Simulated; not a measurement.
Results of a calculation; reference values are marked as such.
All-electron atom: Cm III in [Rn] 5f8. Code: a radial shooting solver on a logarithmic mesh with Libxc functionals. Model: scalar-relativistic Kohn-Sham, BLYP, spin-polarised, spherical densities, finite nucleus; open shells are filled with parallel spins first (spin-orbit coupling, left out, can overturn this in heavy ions); Fermi nuclear charge, rms radius 5.8153 fm.

Local quantities along the radius. ELF = 1/(1 + alpha^2) is the electron localisation function; alpha = (tau - tau_W)/tau_unif compares the Pauli kinetic energy density with that of the uniform gas (summed over spins); -r V(r) is the screened charge that the Kohn-Sham potential of spin up presents (atomic units); r v_xc is r times the local exchange-correlation potential of spin up (hartree bohr); 4 pi r^2 rho is in e/bohr. tau is taken from the large components.

| r (bohr) | ELF | alpha | -r V(r) | r v_xc | 4 pi r^2 rho |
|---|---|---|---|---|---|
| 0.0007045 | 1.000 | 0.01744 | 95.57 | -0.1510 | 17.69 |
| 0.0008136 | 1.000 | 0.01851 | 95.49 | -0.1603 | 21.32 |
| 0.0009471 | 1.000 | 0.01985 | 95.39 | -0.1715 | 25.85 |
| 0.001094 | 1.000 | 0.02139 | 95.29 | -0.1836 | 30.89 |
| 0.001263 | 0.999 | 0.02324 | 95.17 | -0.1971 | 36.75 |
| 0.001471 | 0.999 | 0.02564 | 95.02 | -0.2130 | 43.87 |
| 0.001698 | 0.999 | 0.02846 | 94.85 | -0.2298 | 51.56 |
| 0.001961 | 0.999 | 0.03198 | 94.66 | -0.2482 | 60.17 |
| 0.002283 | 0.999 | 0.03672 | 94.44 | -0.2693 | 70.19 |
| 0.002637 | 0.998 | 0.04255 | 94.19 | -0.2908 | 80.44 |
| 0.00307 | 0.997 | 0.05068 | 93.89 | -0.3150 | 91.80 |
| 0.003545 | 0.996 | 0.06105 | 93.56 | -0.3390 | 102.7 |
| 0.004095 | 0.994 | 0.07522 | 93.19 | -0.3637 | 113.3 |
| 0.004767 | 0.991 | 0.09632 | 92.74 | -0.3900 | 123.5 |
| 0.005505 | 0.985 | 0.1252 | 92.25 | -0.4144 | 131.6 |
| 0.006358 | 0.973 | 0.1675 | 91.70 | -0.4378 | 137.4 |
| 0.007401 | 0.948 | 0.2351 | 91.05 | -0.4605 | 140.4 |
| 0.008548 | 0.900 | 0.3329 | 90.35 | -0.4794 | 140.2 |
| 0.009951 | 0.807 | 0.4897 | 89.51 | -0.4963 | 136.9 |
| 0.01149 | 0.668 | 0.7050 | 88.62 | -0.5095 | 131.8 |
| 0.01327 | 0.510 | 0.9803 | 87.61 | -0.5211 | 126.5 |
| 0.01545 | 0.384 | 1.268 | 86.43 | -0.5341 | 123.0 |
| 0.01784 | 0.336 | 1.406 | 85.17 | -0.5529 | 124.1 |
| 0.02077 | 0.367 | 1.314 | 83.71 | -0.5906 | 131.9 |
| 0.02399 | 0.465 | 1.073 | 82.18 | -0.6495 | 145.4 |
| 0.02771 | 0.593 | 0.8280 | 80.49 | -0.7214 | 162.7 |
| 0.03225 | 0.701 | 0.6533 | 78.52 | -0.7938 | 180.1 |
| 0.03725 | 0.745 | 0.5853 | 76.47 | -0.8484 | 190.0 |
| 0.04302 | 0.725 | 0.6165 | 74.22 | -0.8838 | 189.5 |
| 0.05008 | 0.622 | 0.7799 | 71.64 | -0.8994 | 177.9 |
| 0.05784 | 0.468 | 1.065 | 69.00 | -0.9003 | 162.5 |
| 0.06733 | 0.358 | 1.340 | 66.00 | -0.9071 | 151.9 |
| 0.07776 | 0.379 | 1.281 | 62.98 | -0.9580 | 154.8 |
| 0.08981 | 0.511 | 0.9785 | 59.81 | -1.065 | 168.9 |
| 0.1046 | 0.657 | 0.7226 | 56.29 | -1.177 | 183.5 |
| 0.1207 | 0.703 | 0.6500 | 52.79 | -1.234 | 182.7 |
| 0.1394 | 0.627 | 0.7712 | 49.16 | -1.232 | 162.9 |
| 0.1623 | 0.426 | 1.161 | 45.23 | -1.186 | 133.6 |
| 0.1875 | 0.313 | 1.483 | 41.44 | -1.162 | 117.1 |
| 0.2183 | 0.415 | 1.188 | 37.47 | -1.267 | 121.1 |
| 0.2521 | 0.613 | 0.7943 | 33.76 | -1.425 | 133.5 |
| 0.2911 | 0.712 | 0.6367 | 30.12 | -1.504 | 134.1 |
| 0.3389 | 0.675 | 0.6932 | 26.48 | -1.475 | 112.6 |
| 0.3914 | 0.507 | 0.9868 | 23.27 | -1.367 | 81.76 |
| 0.4556 | 0.318 | 1.465 | 20.12 | -1.248 | 56.79 |
| 0.5262 | 0.345 | 1.377 | 17.40 | -1.240 | 47.19 |
| 0.6077 | 0.539 | 0.9246 | 14.93 | -1.352 | 45.19 |
| 0.7075 | 0.643 | 0.7449 | 12.52 | -1.421 | 41.81 |
| 0.817 | 0.593 | 0.8282 | 10.45 | -1.412 | 34.69 |
| 0.9436 | 0.486 | 1.029 | 8.652 | -1.367 | 26.52 |
| 1.098 | 0.426 | 1.161 | 7.071 | -1.323 | 19.80 |
| 1.269 | 0.461 | 1.081 | 5.860 | -1.294 | 15.50 |
| 1.477 | 0.537 | 0.9286 | 4.848 | -1.254 | 11.90 |
| 1.706 | 0.565 | 0.8769 | 4.111 | -1.180 | 8.641 |
| 1.97 | 0.515 | 0.9703 | 3.560 | -1.067 | 5.608 |
| 2.293 | 0.374 | 1.294 | 3.141 | -0.9176 | 3.072 |
| 2.648 | 0.200 | 2.001 | 2.865 | -0.7714 | 1.496 |
| 3.058 | 0.072 | 3.600 | 2.684 | -0.6492 | 0.6258 |
| 3.561 | 0.016 | 7.829 | 2.569 | -0.5585 | 0.2108 |
| 4.112 | 0.003 | 18.64 | 2.466 | -0.4633 | 0.06383 |
| 4.787 | 0.000 | 51.80 | 2.316 | -0.3149 | 0.01516 |
| 5.529 | 0.000 | 145.7 | 2.227 | -0.2269 | 0.003308 |

On this mesh the ELF has minima near r = 0.018, 0.067, 0.19, 0.46, 1.1 bohr, which separate the shells, and maxima near 0.037 (0.74), 0.12 (0.70), 0.29 (0.71), 0.71 (0.64), 1.7 (0.57).

Time and hardware: the calculation behind this took 0.46 s of wall time on one thread (processor not recorded).
